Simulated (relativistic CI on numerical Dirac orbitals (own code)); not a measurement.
**Electric-dipole transitions in Sg³⁺**

Calculated at this level of theory: Dirac-Coulomb-Breit CI, separate exchange-only KLI orbitals for each configuration, QED by a radiative potential, valence Slater integrals scaled by 0.85, P86 correlation energy added to each configuration (own radial code, finite nucleus).

Configuration list (outside the closed core [Rn] 5f14): 6d³, 6d7s², 6d²7p, 6d7s7p, 6d²6f, 6d²8s, 6d²7d, 6d7s8s, 6d6f², 6d²8p, 6d7p², 6d6f7s, 6d²8d, 6d²7f, 6d5g², 6d²5g. Levels of other configurations are missing.

| λ vac (nm) | Lower | Upper | A (s⁻¹) | log gf | S velocity/length |
| --- | --- | --- | --- | --- | --- |
| 55.745 | 6d³ ⁴F3/2 [1] | 6d²6f ⁴G°5/2 [189] | 2.92e+09 | -0.09 | 0.91 |
| 57.425 | 6d³ ⁴F5/2 [2] | 6d²6f ²D°5/2 [197] | 3.36e+09 | 0.00 | 0.90 |
| 57.869 | 6d³ ⁴F5/2 [2] | 6d²6f ⁴D°3/2 [190] | 2.96e+09 | -0.23 | 0.99 |
| 58.008 | 6d³ ⁴F3/2 [1] | 6d²6f ⁴F°3/2 [151] | 8.00e+09 | 0.21 | 0.87 |
| 58.320 | 6d³ ⁴F5/2 [2] | 6d²6f ⁴G°7/2 [185] | 1.57e+09 | -0.19 | 0.86 |
| 58.545 | 6d³ ⁴F3/2 [1] | 6d²6f ⁴G°5/2 [143] | 9.45e+09 | 0.46 | 0.90 |
| 59.055 | 6d³ ⁴F5/2 [2] | 6d²8p ⁴G°7/2 [170] | 1.76e+09 | -0.13 | 0.96 |
| 59.776 | 6d³ ⁴F7/2 [3] | 6d²6f ⁴G°9/2 [187] | 3.96e+09 | 0.33 | 0.91 |
| 60.254 | 6d³ ⁴F3/2 [1] | 6d²8p ²D°3/2 [122] | 2.07e+09 | -0.35 | 1.07 |
| 62.226 | 6d³ ⁴F5/2 [2] | 6d²6f ⁴D°5/2 [132] | 2.31e+09 | -0.09 | 0.95 |
| 62.481 | 6d³ ⁴F5/2 [2] | 6d²6f ²G°7/2 [128] | 3.84e+09 | 0.26 | 0.87 |
| 63.142 | 6d³ ²H9/2 [10] | 6d²6f ²H°11/2 [195] | 1.50e+09 | 0.03 | 0.83 |
| 63.429 | 6d³ ²G7/2 [7] | 6d²6f ⁴G°9/2 [187] | 1.65e+09 | 0.00 | 0.84 |
| 64.337 | 6d³ ⁴F7/2 [3] | 6d²6f ⁴H°9/2 [129] | 2.58e+09 | 0.20 | 0.85 |
| 64.343 | 6d³ ⁴F7/2 [3] | 6d²6f ²G°7/2 [128] | 1.38e+09 | -0.16 | 0.98 |
| 64.476 | 6d³ ⁴P3/2 [4] | 6d²6f ⁴D°5/2 [132] | 3.12e+09 | 0.07 | 0.91 |
| 65.264 | 6d³ ⁴P1/2 [6] | 6d²6f ⁴D°3/2 [134] | 3.54e+09 | -0.04 | 0.92 |
| 65.494 | 6d³ ⁴F9/2 [5] | 6d²6f ⁴I°11/2 [127] | 2.22e+09 | 0.23 | 0.84 |
| 97.271 | 6d7s² ²D5/2 [18] | 6d7s7p ²F°7/2 [88] | 2.42e+09 | 0.44 | 0.85 |
| 105.86 | 6d²7p ⁴G°5/2 [22] | 6d²7d ⁴H7/2 [95] | 2.99e+09 | 0.60 | 0.87 |
| 107.39 | 6d³ ²G9/2 [16] | 6d7s7p ²F°7/2 [81] | 1.38e+09 | 0.28 | 0.60 |
| 109.23 | 6d²7p ⁴G°7/2 [26] | 6d²7d ⁴H9/2 [113] | 2.13e+09 | 0.58 | 0.89 |
| 109.82 | 6d³ ²H11/2 [13] | 6d²7p ²H°11/2 [77] | 6.15e+08 | 0.13 | 0.79 |
| 111.40 | 6d²7p ⁴G°7/2 [26] | 6d²7d ⁴G7/2 [108] | 1.33e+09 | 0.30 | 0.84 |
| 111.55 | 6d²7p ²G°9/2 [30] | 6d²7d ²H11/2 [140] | 2.37e+09 | 0.73 | 0.89 |
| 120.03 | 6d³ ²H9/2 [10] | 6d²7p ²G°7/2 [56] | 1.39e+09 | 0.38 | 0.66 |
| 120.11 | 6d³ ²G9/2 [16] | 6d²7p ²G°9/2 [72] | 8.77e+08 | 0.28 | 0.80 |
| 120.65 | 6d³ ²H11/2 [13] | 6d²7p ²G°9/2 [66] | 2.29e+09 | 0.70 | 0.65 |
| 121.58 | 6d³ ²G7/2 [7] | 6d²7p ²F°5/2 [52] | 9.73e+08 | 0.11 | 0.69 |
| 121.81 | 6d³ ⁴F7/2 [3] | 6d²7p ²F°5/2 [44] | 8.26e+08 | 0.04 | 0.66 |
| 122.52 | 6d³ ⁴F9/2 [5] | 6d²7p ²G°7/2 [46] | 1.08e+09 | 0.29 | 0.58 |
| 123.41 | 6d7s² ²D5/2 [18] | 6d²7p ²F°5/2 [76] | 1.17e+09 | 0.20 | 0.89 |
| 125.61 | 6d7s² ²D3/2 [9] | 6d²7p ⁴D°3/2 [48] | 1.21e+09 | 0.06 | 0.75 |
| 127.22 | 6d³ ⁴F9/2 [5] | 6d²7p ²G°7/2 [41] | 3.80e+08 | -0.13 | 0.74 |
| 130.32 | 6d³ ⁴F5/2 [2] | 6d²7p ⁴D°3/2 [36] | 4.98e+08 | -0.29 | 0.61 |
| 143.63 | 6d³ ⁴F7/2 [3] | 6d²7p ²F°7/2 [34] | 2.78e+08 | -0.16 | 0.62 |
| 148.60 | 6d³ ⁴F9/2 [5] | 6d²7p ²F°7/2 [34] | 2.69e+08 | -0.15 | 0.52 |
| 149.38 | 6d³ ⁴F5/2 [2] | 6d7s7p ⁴F°5/2 [28] | 3.56e+08 | -0.15 | 0.63 |
| 150.64 | 6d³ ⁴F9/2 [5] | 6d²7p ²G°9/2 [30] | 3.72e+08 | 0.10 | 0.68 |
| 152.22 | 6d²7p ⁴G°11/2 [59] | 6d²7d ⁴H13/2 [153] | 2.27e+09 | 1.04 | 0.91 |
| 154.98 | 6d²7p ²F°7/2 [49] | 6d²7d ⁴G9/2 [126] | 9.63e+08 | 0.54 | 0.87 |
| 156.14 | 6d²7p ²G°7/2 [41] | 6d²7d ⁴H9/2 [100] | 1.01e+09 | 0.57 | 0.87 |
| 156.46 | 6d²7p ⁴G°9/2 [50] | 6d²7d ⁴H11/2 [123] | 1.78e+09 | 0.90 | 0.90 |
| 157.28 | 6d²7p ²G°9/2 [66] | 6d²7d ²H11/2 [162] | 1.35e+09 | 0.78 | 0.84 |
| 159.56 | 6d³ ⁴F3/2 [1] | 6d²7p ²D°3/2 [23] | 5.19e+08 | -0.10 | 0.63 |

Terms are leading LS components. Brackets give the number of a level in order of energy, since labels repeat. The list gives strong lines, with weight on those to low levels, among the lowest 200 of 863 levels, so that lines to higher ones, which can be the strongest, are missing, and without lines across small gaps between configurations. Levels whose partners in the same complex of configurations lie outside the list can be far off, and so can their lines. Rates are taken at the computed energies, electric ones in the length gauge. A velocity-to-length ratio far from 1 marks an uncertain rate.

Correlation outside the listed configurations is missing or only estimated: errors of thousands of cm⁻¹ between configurations and terms are usual at this charge. Rates and lifetimes follow the computed energies and can be off by large factors. The fine structure of a lone outer electron comes out too small, for d and f at times inverted, and misplaced configurations move strength between like terms.

LS names give the leading component of a level, which can be under half, so a name can repeat, a term be missing and a line seem to break the LS rules.

Run time: the run behind this took 2.7 s on one thread (processor not recorded).
